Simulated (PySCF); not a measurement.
Quadrupolar nuclei of `CN[C@](C)([SiH3])[SiH2][SiH2]F` in NMR

Species: C3H14FNSi3.
Geometry (GFN2-xTB, Å), atoms numbered from 1 in this order:
```
atom  x, y, z in Å
C1    -1.292    0.172   -1.753
N2    -0.818    0.802   -0.536
C3    -0.424   -0.087    0.564
C4    -1.526   -1.062    0.988
Si5   -0.010    1.083    2.027
Si6    1.149   -1.040    0.013
Si7    2.465    0.374   -1.231
F8     3.967   -0.230   -1.154
H9    -2.233   -0.383   -1.634
H10   -0.534   -0.516   -2.125
H11   -1.448    0.950   -2.501
H12   -1.536    1.446   -0.216
H13   -2.446   -0.531    1.241
H14   -1.207   -1.624    1.862
H15   -1.752   -1.778    0.198
H16    0.983    2.067    1.603
H17   -1.241    1.782    2.422
H18    0.466    0.300    3.168
H19    1.783   -1.595    1.223
H20    0.746   -2.257   -0.726
H21    2.237    0.406   -2.676
H22    2.660    1.741   -0.759
```

Computed at PBE0/pcSseg-1 (PySCF, non-relativistic):

```json
{"atom": "N2", "environment": "secondary amine nitrogen", "nucleus": "14N", "spin I": "1", "Q (b)": "0.02044", "CQ = χzz (MHz)": "-5.961", "η": "0.146"}
```

Question: Which field gradients stand behind these couplings (CQ in MHz = 234.96 × Q in b × Vzz in au)?

Answer: The tensor is traceless, so η fixes the two smaller values:

| atom | Vxx (au) | Vyy (au) | Vzz (au) | Vzz (10²¹ V/m²) |
| --- | --- | --- | --- | --- |
| N2 | 0.530 | 0.711 | -1.241 | -12.06 |

Question: PQ = |CQ|√(1 + η²/3), νQ = 3|CQ|/[2I(2I − 1)], ν0 = |g|·7.62259 MHz/T·B with g(14N) = 0.40376: values at 28.2 T?

Answer: 
```tsv
atom	PQ (MHz)	νQ (MHz)	ν0 (MHz)	νQ/ν0
N2	5.982	8.941	86.79	0.103
```

For N2: PQ = 5.961 × 1.0035, νQ = 5.961 × 1.5000, ν0 = 3.0777 MHz/T × 28.2 T.

Question: A static spin 1 shows, to first order, a doublet split by νQ with the field along z of the gradient, and by (3/4)|CQ|(1 + η) and (3/4)|CQ|(1 − η) along y and x. Give the last two for 14N.

Answer: N2: 5.122 and 3.819 MHz.

The couplings are those of the rigid, isolated species; surroundings and motion change them. GFN2-xTB bond lengths can be off by several hundredths of an ångström, more for odd bonds, and the gradients follow them. The basis is small and wasn't made for field gradients, so the couplings can be 20 % off.

One conformer stands for the species.

Cost: the PBE0/pcSseg-1 NMR shielding run behind this (22 atoms in its input) took 56 s (wall time) on one thread of Arm Neoverse V1, with a peak memory of 1.1 GiB. The host was shared, so the time is rough.
